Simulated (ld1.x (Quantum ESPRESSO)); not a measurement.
## BLYP RRKJ dataset for Li, non-relativistic all-electron reference.

```
Element                 : Li (Z = 3)
Generator               : ld1.x (Quantum ESPRESSO) 7.5
Type                    : norm-conserving RRKJ (Kleinman–Bylander form)
Functional              : BLYP
Relativity              : non-relativistic
Frozen core             : [He]
Valence charge          : 1
Reference configuration : 2s0 2p1
Partial waves           : 2s (bound, empty): rc 1.85 bohr; 2p (bound): rc 4.20 bohr
Local potential         : the p channel
Core correction         : none
```

Question: Does this generation succeed?

Answer: No. ld1.x (Quantum ESPRESSO) 7.5 stopped with "compute_chi: n is too large": the Bessel-function wave could not be built (negative determinant in compute_phi), and the routine for χ then failed on it.

Time and hardware: the run behind this lasted 0.09 s of wall time on one thread (processor not recorded).
